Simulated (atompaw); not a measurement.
francium: variants of one PAW (atompaw) potential

Base potential:

```json
{"Element": "Fr (Z = 87)", "Generator": "atompaw 4.2.0.5", "Type": "PAW", "Functional": "PBEsol", "Relativity": "scalar-relativistic", "Frozen core": "[Xe] 4f14 5d10 6s2", "Valence charge": "7", "Reference configuration": "6p6 6d0 7s0.75 7p0.25", "Partial waves": "7s (bound): rc 3.00 bohr; 7s channel at 0.2 Ry: rc 3.00 bohr; 6p (bound): rc 3.00 bohr; 7p (bound): rc 3.00 bohr; 6d (bound, empty): rc 3.00 bohr; 6d channel at 1.9 Ry: rc 3.00 bohr", "Local potential": "bessel scheme, radius 2.65 bohr", "Core correction": "smooth core density matched at 2.70 bohr", "Augmentation charge": "sinc compensation charge, radius 2.95 bohr; PAW radius 3.00 bohr; waves and projectors: custom rrkj vanderbiltortho"}
```

Cutoffs, loose and tight: the cutoffs (Ry, on a coarse ladder) from which the occupation-weighted sum of valence levels, in a spherical-Bessel basis at the reference potential, stays within 10 and 1 mRy of its value at 400 Ry. They see the waves, projectors and local potential, not the compensation charge or the core. A dash means not determined.

A true bound ghost makes a file unfit for plane-wave use even where its test errors are small: the radial tests pick states by their node count and pass the ghost by.

```csv
change,outcome,"cutoff, loose","cutoff, tight",bound ghosts
base,generated,8 Ry,12 Ry,s
"all radii scaled by about 0.81 (s 2.44, p 2.44, d 2.44 bohr); local potential bessel scheme, radius 2.16 bohr; augmentation sinc compensation charge, radius 2.40 bohr; PAW radius 2.44 bohr; waves and projectors: custom rrkj vanderbiltortho; core correction smooth core density matched at 2.20 bohr",generated,12 Ry,15 Ry,s
"all radii scaled by about 0.86 (s 2.58, p 2.58, d 2.58 bohr); local potential bessel scheme, radius 2.28 bohr; augmentation sinc compensation charge, radius 2.54 bohr; PAW radius 2.58 bohr; waves and projectors: custom rrkj vanderbiltortho; core correction smooth core density matched at 2.32 bohr",generated,10 Ry,15 Ry,s
"all radii scaled by about 0.91 (s 2.74, p 2.74, d 2.74 bohr); local potential bessel scheme, radius 2.42 bohr; augmentation sinc compensation charge, radius 2.70 bohr; PAW radius 2.74 bohr; waves and projectors: custom rrkj vanderbiltortho; core correction smooth core density matched at 2.48 bohr",generated,10 Ry,12 Ry,s
"all radii scaled by about 1.04 (s 3.12, p 3.12, d 3.12 bohr); local potential bessel scheme, radius 2.76 bohr; augmentation sinc compensation charge, radius 3.08 bohr; PAW radius 3.12 bohr; waves and projectors: custom rrkj vanderbiltortho; core correction smooth core density matched at 2.82 bohr",generated,8 Ry,12 Ry,s
"all radii scaled by about 1.12 (s 3.36, p 3.36, d 3.36 bohr); local potential bessel scheme, radius 2.96 bohr; augmentation sinc compensation charge, radius 3.30 bohr; PAW radius 3.36 bohr; waves and projectors: custom rrkj vanderbiltortho; core correction smooth core density matched at 3.02 bohr",failed: atompaw: The overlap operator has at least one negative eigenvalue!,–,–,–
"all radii scaled by about 1.16 (s 3.48, p 3.48, d 3.48 bohr); local potential bessel scheme, radius 3.08 bohr; augmentation sinc compensation charge, radius 3.42 bohr; PAW radius 3.48 bohr; waves and projectors: custom rrkj vanderbiltortho; core correction smooth core density matched at 3.14 bohr",failed: atompaw: The overlap operator has at least one negative eigenvalue!,–,–,–
```

Question: What comes out with this change to the base: all radii scaled by about 1.25 (s 3.74, p 3.74, d 3.74 bohr); local potential bessel scheme, radius 3.30 bohr; augmentation sinc compensation charge, radius 3.68 bohr; PAW radius 3.74 bohr; waves and projectors: custom rrkj vanderbiltortho; core correction smooth core density matched at 3.36 bohr?

Answer: outcome: generated; cutoff, loose: 6 Ry; cutoff, tight: 10 Ry; bound ghosts: s.

Question: What comes out with this change to the base: all radii scaled by about 1.30 (s 3.90, p 3.90, d 3.90 bohr); local potential bessel scheme, radius 3.46 bohr; augmentation sinc compensation charge, radius 3.84 bohr; PAW radius 3.90 bohr; waves and projectors: custom rrkj vanderbiltortho; core correction smooth core density matched at 3.52 bohr?

Answer: outcome: generated; cutoff, loose: 6 Ry; cutoff, tight: 8 Ry; bound ghosts: none.

Question: What comes out with this change to the base: all radii scaled by about 0.75 (s 2.26, p 2.26, d 2.26 bohr); local potential bessel scheme, radius 2.00 bohr; augmentation sinc compensation charge, radius 2.22 bohr; PAW radius 2.26 bohr; waves and projectors: custom rrkj vanderbiltortho; core correction smooth core density matched at 2.04 bohr?

Answer: outcome: generated; cutoff, loose: 12 Ry; cutoff, tight: 18 Ry; bound ghosts: s.

Reading the sweep of the scale of all radii (base = 1) (base included, trends over the rows without a ghost): Bound ghosts are found at 0.75, 0.81, 0.86, 0.91, 1, 1.04, 1.25. The generation fails at 1.12, 1.16.

Cost: 10 timed runs behind this (2 unconverged or failed) lasted 11 to 17 s of wall time each (median 12 s), on one thread (processor not recorded).
